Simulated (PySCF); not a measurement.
Identify the unknown among the candidates.

All candidates are C3H14Ge2OSi.

| technique | computed result |
| --- | --- |
| 1H NMR | chemical shifts (computed TMS as zero) by class: 5.39 (2 H), 3.64 (3 H), 0.08 (9 H) ppm [GIAO B97-2/pcSseg-1] |
| Polarisability | 128.5 au [CAM-B3LYP/def2-SVPD] |
| 13C NMR | chemical shifts (computed TMS as zero) by class: 1.8 (3 C) ppm [GIAO B97-2/pcSseg-1] |
| NMR, other nuclei | isotropic shieldings of nuclei other than C and H, by class: 303 (1 O), 337 (1 Si), 1382 (1 Ge), 1640 (1 Ge) ppm [GIAO B97-2/pcSseg-1] |
| UV, first state | lowest singlet excitation: 6.39 eV (194 nm, f = 0.013) [TDDFT CAM-B3LYP/def2-SVPD] |
| Valence photoelectron | vertical ionisation energy: 9.47 eV [ΔSCF CAM-B3LYP/def2-SVPD] |
| Dipole | 0.77 D [CAM-B3LYP/def2-SVPD] |
| UV, strongest line | among the 10 lowest singlet transitions: S4 at 7.13 eV (174 nm, f = 0.399) [TDDFT CAM-B3LYP/def2-SVPD] |
| Triplet | lowest triplet excitation (Tamm–Dancoff): 5.86 eV [TDA CAM-B3LYP/def2-SVPD] |
| Rotational structure | rotational constants A, B, C: 1.475, 0.552, 0.466 GHz [PBE0-D3(BJ)/def2-SVP] |

The electronic properties come from PySCF, for the isolated species, density fitting. Levels stand in brackets. One conformer (not necessarily the lowest) at the PBE0-D3(BJ)/def2-SVP geometry, without solvent, vibrations or thermal averaging. The calculation is non-relativistic and has no spin–orbit coupling, an omission that weighs most on germanium. Each NMR value is the plain mean over a class of atoms that symmetry, rotation or inversion makes alike.

Problem. Which candidate is it?
A. `CC(C)[O][GeH2][GeH2][SiH3]`
B. `CC(C)O[SiH2][GeH2][GeH3]`
C. `C[Si](C)(C)[O][GeH2][GeH3]`

Solution. C. It is `C[Si](C)(C)[O][GeH2][GeH3]`. Numbering: `[CH3:1][Si:2]([CH3:3])([CH3:4])[O:5][GeH2:6][GeH3:7]`. 3 carbons fall into 1 class: Si-methyl carbon [C1/C3/C4] (1.8 ppm, 3 C). Hydrogen classes from least to most shielded: 2 H on a germanium bonded to Ge, O and 2 H, Ge6 (5.39 ppm), 3 H on a germanium bonded to Ge and 3 H, Ge7 (3.64 ppm), 9 H on 3 Si-methyl carbons, C1/C3/C4 (0.08 ppm, a mean of values up to 0.5 ppm apart in this geometry). The other shieldings belong to: 303 ppm, oxygen bonded to Ge and Si [O5]; 337 ppm, oxygen-bound silicon [Si2]; 1382 ppm, germanium bonded to Ge, O and 2 H [Ge6]; 1640 ppm, germanium bonded to Ge and 3 H [Ge7]. The first electron is taken from the HOMO, whose largest Löwdin shares are 0.27 on the oxygen bonded to Ge and Si, 0.20 on the germanium bonded to Ge and 3 H, 0.18 on the germanium bonded to Ge, O and 2 H and 0.06 on an Si-methyl carbon. The optimised geometry has point group C1 and is an asymmetric top. NMR values of atoms bound to Ge lack the spin–orbit term that these neighbours bring.

The others, at the same levels:
- `CC(C)O[SiH2][GeH2][GeH3]` fails: it has 2 carbon classes against 1; its computed 13C shifts are 70.9 (1 C), 25.3 (2 C) ppm, 1H shifts are 5.26 (2 H), 3.68 (1 H), 3.66 (3 H), 3.43 (2 H), 1.20 (6 H) ppm and lowest triplet excitation (Tamm–Dancoff) is 5.63 eV (against 5.86 eV).
- `CC(C)[O][GeH2][GeH2][SiH3]` fails: it has 2 carbon classes against 1; its computed 13C shifts are 72.2 (1 C), 25.7 (2 C) ppm, 1H shifts are 5.34 (2 H), 3.67 (3 H), 3.57 (1 H), 3.55 (2 H), 1.15 (6 H) ppm and static isotropic polarisability is 137.5 au (against 128.5 au).

Each candidate is one conformer, not necessarily the lowest. Dipoles, sizes and rotational constants follow the conformer. The torsions of the flexible species, by atom-mapped SMILES:
- `[CH3:1][Si:2]([CH3:3])([CH3:4])[O:5][GeH2:6][GeH3:7]`: C1–Si2–O5–Ge6 41°, Si2–O5–Ge6–Ge7 47°
- `[CH3:1][CH:2]([CH3:3])[O:4][SiH2:5][GeH2:6][GeH3:7]`: C1–C2–O4–Si5 78°, C2–O4–Si5–Ge6 178°, O4–Si5–Ge6–Ge7 24°
- `[CH3:1][CH:2]([CH3:3])[O:4][GeH2:5][GeH2:6][SiH3:7]`: C1–C2–O4–Ge5 82°, C2–O4–Ge5–Ge6 174°, O4–Ge5–Ge6–Si7 2°

Wall time of the runs with 21 atoms in the input: B97-2/pcSseg-1 NMR shielding (3 runs), 46 to 56 s each; PBE0-D3(BJ)/def2-SVP geometry optimisation, 5.2 min; TDDFT CAM-B3LYP/def2-SVPD (3 runs), 8.8 to 15 min each. They ran on one thread of Arm Neoverse V1 or Arm Neoverse V2. This isn't a like-for-like benchmark. The hosts were shared, so the times are rough.
